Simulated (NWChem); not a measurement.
# Al₂H₂O₂F₄; SMILES of its parts [OH][Al]([F])[F].[OH][Al]([F])[F]

```xyz
10

Al     0.0000     1.4024     0.0000
Al     0.0000    -1.4024     0.0000
O     -0.0010     0.0000     1.2089
H     -0.3770     0.0000     2.1043
F      1.4323     2.2596    -0.0758
F     -1.4323     2.2596     0.0758
O      0.0010     0.0000    -1.2089
H      0.3770     0.0000    -2.1043
F      1.4323    -2.2596    -0.0758
F     -1.4323    -2.2596     0.0758
```
Atoms are numbered in this order, from 1.

Level: PBE-D3(BJ)/def2-SVP (NWChem), optimised geometry, unscaled harmonic frequencies. 

| frequency (cm⁻¹) | IR intensity (km/mol) |
|---|---|
| 57 | 3.0 |
| 93 | 0.0 |
| 134 | 0.0 |
| 173 | 0.0 |
| 177 | 0.0 |
| 203 | 116.1 |
| 234 | 71.7 |
| 249 | 95.6 |
| 255 | 0.0 |
| 333 | 0.0 |
| 353 | 179.8 |
| 395 | 0.0 |
| 522 | 0.0 |
| 573 | 32.8 |
| 634 | 0.0 |
| 652 | 206.1 |
| 773 | 72.9 |
| 830 | 0.0 |
| 840 | 0.0 |
| 884 | 603.5 |
| 928 | 0.0 |
| 936 | 259.4 |
| 3803 | 0.1 |
| 3804 | 342.5 |

```json
{
 "zero_point_energy": "25.5 kcal/mol",
 "thermal correction to the enthalpy at 298.15 K (with zero-point energy)": "32.6 kcal/mol",
 "heat capacity Cv": "34.8 cal/(mol K)",
 "entropy at 298.15 K and 1 atm (symmetry number 2)": "98.8 cal/(mol K)",
 "dipole_moment": "0.00 D"
}
```

Rigid rotor and harmonic oscillator; modes under 100 cm⁻¹ make the entropy uncertain.
